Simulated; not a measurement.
Trend from Hf+ to Rn+: ionisation energy by Delta-SCF between NIST ground configurations, and size. All-electron calculation, scalar-relativistic Kohn-Sham, SCAN, spin-unpolarised, spherical densities, finite nucleus; meta-GGA in the generalised Kohn-Sham scheme; Fermi nuclear charge, rms radius of each element as measured or else 0.836 A^(1/3) + 0.57 fm. Program: a radial shooting solver on a logarithmic mesh with Libxc functionals.

[
 {"species": "Hf+", "configuration": "[Xe] 4f14 5d1 6s2", "configuration of the ion": "[Xe] 4f14 5d2", "IE (eV)": "15.878", "NIST (eV)": "14.61", "kind": "theory", "-e(HOMO) (eV)": "10.612 (5d)", "r at 0.001 e/bohr^3 (bohr)": "4.57"},
 {"species": "Ta+", "configuration": "[Xe] 4f14 5d3 6s1", "configuration of the ion": "[Xe] 4f14 5d3", "IE (eV)": "14.956", "NIST (eV)": "16.2", "kind": "semi-emp.", "-e(HOMO) (eV)": "10.461 (5d)", "r at 0.001 e/bohr^3 (bohr)": "4.37"},
 {"species": "W+", "configuration": "[Xe] 4f14 5d4 6s1", "configuration of the ion": "[Xe] 4f14 5d4", "IE (eV)": "15.712", "NIST (eV)": "16.4", "kind": "semi-emp.", "-e(HOMO) (eV)": "11.745 (5d)", "r at 0.001 e/bohr^3 (bohr)": "4.29"},
 {"species": "Re+", "configuration": "[Xe] 4f14 5d5 6s1", "configuration of the ion": "[Xe] 4f14 5d5", "IE (eV)": "16.379", "NIST (eV)": "16.6", "kind": "semi-emp.", "-e(HOMO) (eV)": "12.979 (6s)", "r at 0.001 e/bohr^3 (bohr)": "4.21"},
 {"species": "Os+", "configuration": "[Xe] 4f14 5d6 6s1", "configuration of the ion": "[Xe] 4f14 5d6", "IE (eV)": "16.992", "NIST (eV)": "17", "kind": "semi-emp.", "-e(HOMO) (eV)": "13.468 (6s)", "r at 0.001 e/bohr^3 (bohr)": "4.14"},
 {"species": "Ir+", "configuration": "[Xe] 4f14 5d7 6s1", "configuration of the ion": "[Xe] 4f14 5d7", "IE (eV)": "17.536", "NIST (eV)": "17.0", "kind": "semi-emp.", "-e(HOMO) (eV)": "13.890 (6s)", "r at 0.001 e/bohr^3 (bohr)": "4.07"},
 {"species": "Pt+", "configuration": "[Xe] 4f14 5d9", "configuration of the ion": "[Xe] 4f14 5d8", "IE (eV)": "20.083", "NIST (eV)": "18.6", "kind": "exp.", "-e(HOMO) (eV)": "14.411 (5d)", "r at 0.001 e/bohr^3 (bohr)": "3.83"},
 {"species": "Au+", "configuration": "[Xe] 4f14 5d10", "configuration of the ion": "[Xe] 4f14 5d9", "IE (eV)": "21.380", "NIST (eV)": "20.20", "kind": "exp.", "-e(HOMO) (eV)": "15.481 (5d)", "r at 0.001 e/bohr^3 (bohr)": "3.75"},
 {"species": "Hg+", "configuration": "[Xe] 4f14 5d10 6s1", "configuration of the ion": "[Xe] 4f14 5d10", "IE (eV)": "18.893", "NIST (eV)": "18.757", "kind": "exp.", "-e(HOMO) (eV)": "14.889 (6s)", "r at 0.001 e/bohr^3 (bohr)": "3.87"},
 {"species": "Tl+", "configuration": "[Hg]", "configuration of the ion": "[Xe] 4f14 5d10 6s1", "IE (eV)": "21.117", "NIST (eV)": "20.428", "kind": "exp.", "-e(HOMO) (eV)": "16.814 (6s)", "r at 0.001 e/bohr^3 (bohr)": "3.93"},
 {"species": "Pb+", "configuration": "[Hg] 6p1", "configuration of the ion": "[Hg]", "IE (eV)": "13.483", "NIST (eV)": "15.032", "kind": "exp.", "-e(HOMO) (eV)": "9.994 (6p)", "r at 0.001 e/bohr^3 (bohr)": "4.20"},
 {"species": "Bi+", "configuration": "[Hg] 6p2", "configuration of the ion": "[Hg] 6p1", "IE (eV)": "15.434", "NIST (eV)": "16.703", "kind": "exp.", "-e(HOMO) (eV)": "11.598 (6p)", "r at 0.001 e/bohr^3 (bohr)": "4.33"},
 {"species": "Po+", "configuration": "[Hg] 6p3", "configuration of the ion": "[Hg] 6p2", "IE (eV)": "17.131", "NIST (eV)": "19", "kind": "semi-emp.", "-e(HOMO) (eV)": "13.107 (6p)", "r at 0.001 e/bohr^3 (bohr)": "4.36"},
 {"species": "At+", "configuration": "[Hg] 6p4", "configuration of the ion": "[Hg] 6p3", "IE (eV)": "18.926", "NIST (eV)": "17.88", "kind": "semi-emp.", "-e(HOMO) (eV)": "14.728 (6p)", "r at 0.001 e/bohr^3 (bohr)": "4.31"},
 {"species": "Rn+", "configuration": "[Hg] 6p5", "configuration of the ion": "[Hg] 6p4", "IE (eV)": "20.719", "NIST (eV)": "19.0", "kind": "theory", "-e(HOMO) (eV)": "16.295 (6p)", "r at 0.001 e/bohr^3 (bohr)": "4.25"}
]

Reference values: NIST Atomic Spectra Database (exp. = measured, semi-emp. = semi-empirical, theory = theoretical value adopted there). Spin polarisation and multiplet splitting are left out, so open shells lie too high by an amount that depends on their filling. Spin-orbit splitting is averaged out at the scalar-relativistic level.

Beside tabulated values, note that spin-unpolarised runs miss the spin-polarisation part of the exchange energy of open shells, and scalar-relativistic runs lack spin-orbit coupling.

Run times: 30 timed runs behind this took 0.14 to 0.3 s of wall time each (median 0.19 s), on one thread (processor not recorded).
